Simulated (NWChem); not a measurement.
# InAsH₆O; SMILES of its parts [AsH3].[OH][InH2]

```xyz
9

In     0.2248    -1.1474     0.0000
H      0.8621    -1.5380    -1.5607
H      0.8621    -1.5380     1.5607
O     -1.7243    -0.5183     0.0000
H     -2.4011    -1.2017     0.0000
As     0.1154     1.7357     0.0000
H     -0.7379     2.2501     1.1317
H     -0.7379     2.2501    -1.1317
H      1.1246     2.8699     0.0000
```
Atoms are numbered in this order, from 1.

Results from NWChem. The geometry was optimised at PBE0/def2-SVP. Not confirmed as a minimum by frequencies. def2 effective core potentials on In; no spin-orbit coupling.

For level PBE/def2-SVP:

```yaml
highest occupied level (eV): -5.24
orbital gap (eV): 3.95
```

Task: How do the values read with level TPSS/def2-SVP instead?

Result: 
- highest occupied level (eV): -5.41
- orbital gap (eV): 4.28
